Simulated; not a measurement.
`C=CCN[SiH3]` + `[OH][Ga]([OH])[Br]` → `[OH][Ga]([Br])[O][SiH3]` + `C=CCN`  (ligand exchange at the Si–N bond)

Gas-phase electronic energies from the program, PBE0-D4/def2-TZVP geometries. CCSD(T)/CBS adds triple-zeta CCSD(T) − MP2 to the extrapolated MP2 energy (def2 sets, frozen cores). Functionals use def2-TZVPP. For Br, Ga outer-core shells are correlated without core-valence functions, which leaves a few kJ/mol of doubt a bond. Scalar relativity is left out up to krypton. Each species was taken in one conformer, which may not be the lowest.

```json
{"level": "BLYP-D4", "ΔE (kJ/mol)": "-41.8", "difference from CCSD(T)/CBS": "5.9"}
{"level": "r2SCAN0-D4", "ΔE (kJ/mol)": "-46.5", "difference from CCSD(T)/CBS": "1.2"}
{"level": "CAM-B3LYP-D4", "ΔE (kJ/mol)": "-47.7", "difference from CCSD(T)/CBS": "0.0"}
{"level": "B2PLYP", "ΔE (kJ/mol)": "-48.3", "difference from CCSD(T)/CBS": "-0.6"}
{"level": "BHLYP", "ΔE (kJ/mol)": "-52.8", "difference from CCSD(T)/CBS": "-5.1"}
{"level": "RPA@PBE/def2-TZVPP", "ΔE (kJ/mol)": "-51.0", "difference from CCSD(T)/CBS": "-3.3"}
{"level": "HF/def2-SVP", "ΔE (kJ/mol)": "-58.3", "difference from CCSD(T)/CBS": "-10.6"}
{"level": "CCSD(T)/def2-SVP", "ΔE (kJ/mol)": "-47.1", "difference from CCSD(T)/CBS": "0.6"}
{"level": "CCSD(T)/def2-TZVPP", "ΔE (kJ/mol)": "-49.3", "difference from CCSD(T)/CBS": "-1.6"}
{"level": "HF/def2-QZVPP", "ΔE (kJ/mol)": "-63.4", "difference from CCSD(T)/CBS": "-15.7"}
{"level": "CCSD(T)/CBS", "ΔE (kJ/mol)": "-47.7", "difference from CCSD(T)/CBS": "0"}
```

Largest T1 diagnostic among the species: 0.012.

From BLYP to BHLYP (50 % exact exchange), in def2-TZVPP and without D4, ΔE moves by −8.8 kJ/mol. In def2-TZVPP, CCSD(T) changes the Hartree–Fock value by +13.0 kJ/mol (the triples alone add +2.1 kJ/mol) and MP2 changes it by +14.9 kJ/mol.

CCSD(T)/CBS has its own doubt, a few kJ/mol and more with outer-core shells, so smaller differences from it don't rank the levels.

Wall-clock times of runs on species here (6 to 14 atoms): BLYP-D4/def2-TZVPP single point (4 runs), 0.55 to 3.6 s each on 2 to 4 threads; CAM-B3LYP-D4/def2-TZVPP single point (4 runs), 1 to 8.5 s each on 2 to 4 threads; MP2/def2-QZVPP single point (4 runs), 3.9 to 49 s each on 2 to 4 threads, plus one NVIDIA H100 GPU for one of the runs; PBE0-D4/def2-TZVP vibrational analysis (4 runs), 27 s to 4.2 min each on 2 to 4 threads, plus one NVIDIA H100 GPU for one of the runs. They ran on AMD EPYC 7R13 or AMD EPYC 9R45 (where recorded). Some hosts and some GPUs were shared, so the times are rough. The program was a development build.
